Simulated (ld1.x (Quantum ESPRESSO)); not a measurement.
**PBE TM dataset for Cd, scalar-relativistic all-electron reference.**

The input file (ld1.x (Quantum ESPRESSO) 7.5):

```
&input
   title='Cd', zed=48., rel=1, dft='PBE', iswitch=3,
   config='[Kr] 4d10 5s2 5p0',
   nld=3, rlderiv=2.40, eminld=-3.0, emaxld=5.0, deld=0.02
 /
 &inputp
   pseudotype=2, tm=.true., lloc=-2, rcloc=2.00,
   nlcc=.false.,
   file_pseudopw='Cd.UPF', file_wfcaegen='ae.wfc', file_wfcncgen='nc.wfc', file_beta='beta', file_chi='chi'
 /
3
5S  1  0   2.00   0.00  1.80  1.80  0.0
5P  2  1   0.00   0.00  2.20  2.20  0.0
4D  3  2  10.00   0.00  1.85  1.85  0.0
 &test
   configts(1)='4d10 5s2 5p0'
 /
```

Command:

```bash
ld1.x < Cd.in > Cd.out
```

Output (shortened: banner, matrices, multipoles, cross overlaps and the repeated all-electron block are left out):

```
Program LD1 v.7.5
     --------------------------- All-electron run ----------------------------

     Cd
     scalar relativistic calculation

     atomic number is 48.00
     dft =PBE   lsd =0 sic =0 latt =0  beta=0.20 tr2=1.0E-14
     Exchange-correlation= PBE
                           (   1   4   3   4   0   0   0)
     mesh =1239 r(mesh) =  99.86297 a.u. xmin = -7.00 dx = 0.01250
     1 Ry =  13.60569312 eV, c = 137.03599908

     n l     nl                  e(Ry)          e(Ha)          e(eV)
     1 0     1S 1( 2.00)     -1949.6083      -974.8042    -26525.7728
     2 0     2S 1( 2.00)      -289.4416      -144.7208     -3938.0529
     2 1     2P 1( 6.00)      -259.7080      -129.8540     -3533.5072
     3 0     3S 1( 2.00)       -53.9458       -26.9729      -733.9697
     3 1     3P 1( 6.00)       -44.1926       -22.0963      -601.2706
     4 0     4S 1( 2.00)        -7.7848        -3.8924      -105.9175
     4 1     4P 1( 6.00)        -4.9220        -2.4610       -66.9671
     3 2     3D 1(10.00)       -28.9318       -14.4659      -393.6377
     4 2     4D 1(10.00)        -0.8624        -0.4312       -11.7329
     5 0     5S 1( 2.00)        -0.4159        -0.2080        -5.6592
     5 1     5P 1( 0.00)        -0.0870        -0.0435        -1.1835

     final scf error:  7.0E-15 reached in  26 iterations

     Etot =  -11189.313619 Ry,   -5594.656809 Ha, -152238.367353 eV

     Ekin =   11643.488319 Ry,    5821.744159 Ha,  158417.728944 eV
     Encl =  -27054.241347 Ry,  -13527.120673 Ha, -368091.705440 eV
     Eh   =    4530.042769 Ry,    2265.021385 Ha,   61634.371750 eV
     Exc  =    -308.603360 Ry,    -154.301680 Ha,   -4198.762607 eV

     normalization and overlap integrals

     s(1S/1S) =  1.000000  <r> =   0.0304  <r2> =    0.0012  r(max) =   0.0196
     s(2S/2S) =  1.000000  <r> =   0.1317  <r2> =    0.0204  r(max) =   0.1112
     s(2P/2P) =  1.000000  <r> =   0.1149  <r2> =    0.0161  r(max) =   0.0888
     s(3S/3S) =  1.000000  <r> =   0.3583  <r2> =    0.1468  r(max) =   0.3259
     s(3P/3P) =  1.000000  <r> =   0.3571  <r2> =    0.1480  r(max) =   0.3178
     s(4S/4S) =  1.000000  <r> =   0.8791  <r2> =    0.8757  r(max) =   0.7916
     s(4P/4P) =  1.000000  <r> =   0.9602  <r2> =    1.0567  r(max) =   0.8427
     s(3D/3D) =  1.000000  <r> =   0.3347  <r2> =    0.1333  r(max) =   0.2668
     s(4D/4D) =  1.000000  <r> =   1.2895  <r2> =    2.0329  r(max) =   0.9790
     s(5S/5S) =  1.000000  <r> =   2.8995  <r2> =    9.7602  r(max) =   2.3486
     s(5P/5P) =  1.000000  <r> =   4.5624  <r2> =   25.1869  r(max) =   3.3328

     ------------------------ End of All-electron run ------------------------

     --------------------- Generating NC pseudopotential ---------------------

      Generating local potential from pseudized AE potential:
      Matching radius rcloc =   2.0000
      Enforcing V''(0)=0 (lloc=-2)

      Local pseudo, rcloc= 2.021 Estimated cut-off energy=     8.03 Ry

      Wfc   5S  rcut= 1.784  Using Troullier-Martins method

      Wfc   5P  rcut= 2.179  Using Troullier-Martins method

      Wfc   4D  rcut= 1.829  Using Troullier-Martins method

     ------------------- End of pseudopotential generation -------------------

     Computing logarithmic derivative in   2.39305
     Computing logarithmic derivative in   2.39305
     Computing the partial wave expansion
     R is outside the sphere for l=    0 j= 0.00
     R is outside the sphere for l=    1 j= 0.00
     R is outside the sphere for l=    2 j= 0.00

     ---------------------- Testing the pseudopotential ----------------------

     Cd
     scalar relativistic calculation

     atomic number is 48.00   valence charge is 12.00
     dft =PBE   lsd =0 sic =0 latt =0  beta=0.20 tr2=1.0E-14
     mesh =1239 r(mesh) =  99.86297 xmin = -7.00 dx = 0.01250

     n l     nl             e AE (Ry)        e PS (Ry)    De AE-PS (Ry)
     3 2     4D   1(10.00)       -0.86235       -0.86236        0.00000
     1 0     5S   1( 2.00)       -0.41595       -0.41595       -0.00000
     2 1     5P   1( 0.00)       -0.08698       -0.08698       -0.00000

     eps = 1.2E-15  iter =  8

     Etot =  -11189.313619 Ry,   -5594.656809 Ha, -152238.367353 eV
     Etotps =   -92.105724 Ry,     -46.052862 Ha,   -1253.162220 eV

     Ekin =      75.438006 Ry,      37.719003 Ha,    1026.386363 eV
     Encl =    -191.005180 Ry,     -95.502590 Ha,   -2598.757860 eV
     Ehrt =      86.558755 Ry,      43.279378 Ha,    1177.691862 eV
     Ecxc =     -13.131582 Ry,      -6.565791 Ha,    -178.664278 eV
     Epseu=     -49.965724 Ry,     -24.982862 Ha,    -679.818308 eV

     ---------------------- End of pseudopotential test ----------------------
```

Generation and configuration tests took about 2.4 s on one core of a shared server CPU.
